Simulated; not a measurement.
The caesium ion Cs2+, 53 electrons, occupied as [Kr] 4d10 5s1 5p6 (not the ground configuration).

All-electron calculation, Dirac Kohn-Sham, OLYP, spin-unpolarised, spherical densities, finite nucleus; Fermi nuclear charge, rms radius 4.8041 fm. Program: a radial shooting solver on a logarithmic mesh with Libxc functionals.

Energy parts (eV):
| part | energy |
|---|---|
| total | -212014.97 |
| kinetic | 225757.16 |
| electron-nucleus | -514559.27 |
| Hartree | 82098.60 |
| exchange-correlation | -5311.45 |

Orbitals (lengths in bohr, moments of r in powers of bohr; <r^-3> diverges for s and p1/2):
[
 {"orbital": "1s1/2", "occ.": "2", "eigenvalue (eV)": "-35784.35", "<1/r>": "59.39", "<r^-3>": "-", "small-component weight": "4.12e-02"},
 {"orbital": "2s1/2", "occ.": "2", "eigenvalue (eV)": "-5631.459", "<1/r>": "13.92", "<r^-3>": "-", "small-component weight": "8.86e-03"},
 {"orbital": "2p1/2", "occ.": "2", "eigenvalue (eV)": "-5299.778", "<1/r>": "13.90", "<r^-3>": "-", "small-component weight": "8.90e-03"},
 {"orbital": "2p3/2", "occ.": "4", "eigenvalue (eV)": "-4947.599", "<1/r>": "12.73", "<r^-3>": "5923", "small-component weight": "8.41e-03"},
 {"orbital": "3s1/2", "occ.": "2", "eigenvalue (eV)": "-1186.335", "<1/r>": "4.991", "<r^-3>": "-", "small-component weight": "2.66e-03"},
 {"orbital": "3p1/2", "occ.": "2", "eigenvalue (eV)": "-1047.773", "<1/r>": "4.903", "<r^-3>": "-", "small-component weight": "2.61e-03"},
 {"orbital": "3p3/2", "occ.": "4", "eigenvalue (eV)": "-980.1886", "<1/r>": "4.614", "<r^-3>": "1164", "small-component weight": "2.47e-03"},
 {"orbital": "3d3/2", "occ.": "4", "eigenvalue (eV)": "-736.9297", "<1/r>": "4.474", "<r^-3>": "188.4", "small-component weight": "2.36e-03"},
 {"orbital": "3d5/2", "occ.": "6", "eigenvalue (eV)": "-722.5531", "<1/r>": "4.400", "<r^-3>": "173.1", "small-component weight": "2.32e-03"},
 {"orbital": "4s1/2", "occ.": "2", "eigenvalue (eV)": "-238.9773", "<1/r>": "2.037", "<r^-3>": "-", "small-component weight": "7.90e-04"},
 {"orbital": "4p1/2", "occ.": "2", "eigenvalue (eV)": "-189.1728", "<1/r>": "1.931", "<r^-3>": "-", "small-component weight": "7.27e-04"},
 {"orbital": "4p3/2", "occ.": "4", "eigenvalue (eV)": "-175.3528", "<1/r>": "1.837", "<r^-3>": "238.6", "small-component weight": "6.85e-04"},
 {"orbital": "4d3/2", "occ.": "4", "eigenvalue (eV)": "-94.2832", "<1/r>": "1.606", "<r^-3>": "30.88", "small-component weight": "5.46e-04"},
 {"orbital": "4d5/2", "occ.": "6", "eigenvalue (eV)": "-91.9748", "<1/r>": "1.583", "<r^-3>": "28.13", "small-component weight": "5.35e-04"},
 {"orbital": "5s1/2", "occ.": "1", "eigenvalue (eV)": "-43.3177", "<1/r>": "0.7770", "<r^-3>": "-", "small-component weight": "1.63e-04"},
 {"orbital": "5p1/2", "occ.": "2", "eigenvalue (eV)": "-30.6218", "<1/r>": "0.6804", "<r^-3>": "-", "small-component weight": "1.28e-04"},
 {"orbital": "5p3/2", "occ.": "4", "eigenvalue (eV)": "-28.7657", "<1/r>": "0.6501", "<r^-3>": "31.92", "small-component weight": "1.19e-04"}
]

The highest occupied level is 5p3/2 at -28.766 eV. The electron density at the nucleus is 2.961e+05 e/bohr^3. The density falls to 0.001 e/bohr^3 at r = 3.84 bohr.

Timing: the calculation behind this took 2.8 s of wall time on one thread (processor not recorded).
